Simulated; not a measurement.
Values are calculated unless marked as measured or tabulated.
Sc3+, configuration [Ar] (the NIST ground configuration).

Code: a radial shooting solver on a logarithmic mesh with Libxc functionals. Model: scalar-relativistic Kohn-Sham, PBE, spin-polarised, spherical densities, point nucleus.

Energy parts (hartree):
| part | energy |
|---|---|
| total | -762.41979 |
| kinetic | 768.28213 |
| electron-nucleus | -1789.85677 |
| Hartree | 297.22662 |
| exchange-correlation | -38.07177 |

Orbitals (lengths in bohr, moments of r in powers of bohr; r(max) is where P^2 peaks; r(90%) holds 90 % of the orbital's charge):
| orbital | occ. | eigenvalue (hartree) | r(90%) | <r> | r(max) |
|---|---|---|---|---|---|
| 1s | 2 | -162.7931 | 0.130 | 0.07305 | 0.04780 |
| 2s | 2 | -18.65147 | 0.534 | 0.3435 | 0.2836 |
| 2p | 6 | -15.48646 | 0.507 | 0.3077 | 0.2324 |
| 3s | 2 | -3.17624 | 1.57 | 1.056 | 0.9205 |
| 3p | 6 | -2.37410 | 1.72 | 1.129 | 0.9566 |

The highest occupied level is 3p at -64.602 eV. For comparison, the ionisation energy in NIST's Atomic Spectra Database is 73.489 eV (measured). In exact Kohn-Sham theory the highest level is minus the ionisation energy, but local and semilocal functionals leave it too shallow, through self-interaction and a potential that decays too fast; potentials with the right tail come closer.

Timing: the run behind this took 0.13 s of wall time on one thread of Intel Xeon Platinum 8488C. The host was shared with other jobs, which can slow a run.
